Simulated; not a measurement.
Vertical ionisation energy (eV) of eight silicon and germanium compounds: PBE beside PBE0, computed with an electronic-structure code for isolated molecules in the bases named; differences from unrounded values. The eight are the first of their class met in an unordered collection, after screening for sound electronic states; none was chosen by its value. Functionals give these values as differences of separate SCF runs (ΔSCF), EOM-CCSD as a root; each molecule has one DFT geometry for both levels.

```json
[
 {"molecule": "CH10N2Si3, SMILES [Si@@H]1(N[Si@H]([SiH2]1)N)C", "basis": "def2-SVPD", "PBE0": "8.25", "PBE": "7.95", "difference": "-0.29"},
 {"molecule": "C3H5ClSi, SMILES [SiH2](C=C=C)Cl", "basis": "def2-SVPD", "PBE0": "9.76", "PBE": "9.47", "difference": "-0.29"},
 {"molecule": "H₈N₂Si₂, SMILES [SiH2]([SiH2]N)N", "basis": "def2-SVPD", "PBE0": "9.02", "PBE": "8.58", "difference": "-0.44"},
 {"molecule": "C2H12OSi3, SMILES O[Si@@H]([SiH3])CC[SiH3]", "basis": "def2-SVPD", "PBE0": "9.46", "PBE": "9.05", "difference": "-0.41"},
 {"molecule": "FGeH₅N₂O, SMILES [NH2][Ge]([NH2])([OH])[F]", "basis": "def2-SVPD", "PBE0": "10.25", "PBE": "[?]", "difference": "[?]"},
 {"molecule": "fluoro(fluorosilyloxy)silane (F₂H₄OSi₂), SMILES F[SiH2]O[SiH2]F", "basis": "def2-SVPD", "PBE0": "11.40", "PBE": "[?]", "difference": "[?]"},
 {"molecule": "CH6ClNOSi2, SMILES O[Si@@]1(Cl)CN[SiH2]1", "basis": "def2-SVPD", "PBE0": "8.86", "PBE": "8.66", "difference": "-0.21"},
 {"molecule": "CH₁₁NOSi₃, SMILES O[SiH2]C[SiH2]N[SiH3]", "basis": "def2-SVPD", "PBE0": "9.49", "PBE": "[?]", "difference": "[?]"}
]
```

What belongs in the gaps? (The exact figures need the calculation; the answer reports its results.)


- CH₁₁NOSi₃, SMILES O[SiH2]C[SiH2]N[SiH3], PBE: 9.03
- CH₁₁NOSi₃, SMILES O[SiH2]C[SiH2]N[SiH3], difference: -0.47
- FGeH₅N₂O, SMILES [NH2][Ge]([NH2])([OH])[F], PBE: 9.72
- FGeH₅N₂O, SMILES [NH2][Ge]([NH2])([OH])[F], difference: -0.53
- fluoro(fluorosilyloxy)silane (F₂H₄OSi₂), SMILES F[SiH2]O[SiH2]F, PBE: 10.75
- fluoro(fluorosilyloxy)silane (F₂H₄OSi₂), SMILES F[SiH2]O[SiH2]F, difference: -0.64

PBE lies below PBE0 in 8 and above it in 0 of the eight; the mean signed difference is -0.41 and the largest -0.64 eV.
